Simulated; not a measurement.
Results of a calculation; reference values are marked as such.
Neutral fermium inside a hard spherical wall (all orbitals vanish at R), configuration held at [Rn] 5f12 7s2 and not refilled when levels cross. Level of theory: scalar-relativistic Kohn-Sham, r2SCAN, spin-polarised, spherical densities, finite nucleus; open shells are filled with parallel spins first (spin-orbit coupling, left out, can overturn this in heavy ions); meta-GGA in the generalised Kohn-Sham scheme; Fermi nuclear charge, rms radius 5.89 fm (estimated from 0.836 A^(1/3) + 0.57 fm) (a radial shooting solver on a logarithmic mesh with Libxc functionals). Eigenvalues in eV for spin up, with the zero of energy where the potential of the charges vanishes at infinity; a dash marks a level that is unbound or too diffuse for the functional's potential to be trusted. A positive occupied level is held by the wall or, in an anion where self-interaction has pushed it up, behind a barrier. The pressure on the wall is -dE/dV.

R (bohr)  E (hartree)  kinetic (hartree)    e(6s)    e(6p)   e(5f)   e(7s)  e(7p, empty)  e(6d, empty)  pressure (GPa)
free      -34696.9124          42396.397  -61.861  -26.232  -5.869  -4.170        -0.579        -0.348               0
20        -34696.9124          42396.397  -61.861  -26.232  -5.869  -4.170        -0.578        -0.348        < 0.0001
12        -34696.9122          42396.400  -61.842  -26.213  -5.850  -4.155        -0.503        -0.319         0.00335
8         -34696.9002          42396.498  -61.342  -25.721  -5.359  -3.722         0.621         0.242           0.443
6         -34696.8246          42396.915  -59.936  -24.368  -3.973  -2.016         4.168         1.883            5.66
5         -34696.6680          42397.640  -58.304  -22.852  -2.342   0.778         9.376         3.998            24.3
3.5       -34695.3833          42403.390  -51.171  -16.206   5.262  18.040        36.942        14.383             427
2.5       -34688.6139          42431.580  -31.212    6.154  28.068  81.218        120.94        48.065            6090
2         -34672.7276          42491.148    1.291   47.771  61.886  191.44        253.95        107.09           32900

Cost: 9 timed runs behind this took 0.21 to 0.48 s of wall time each (median 0.24 s), on one thread (processor not recorded).
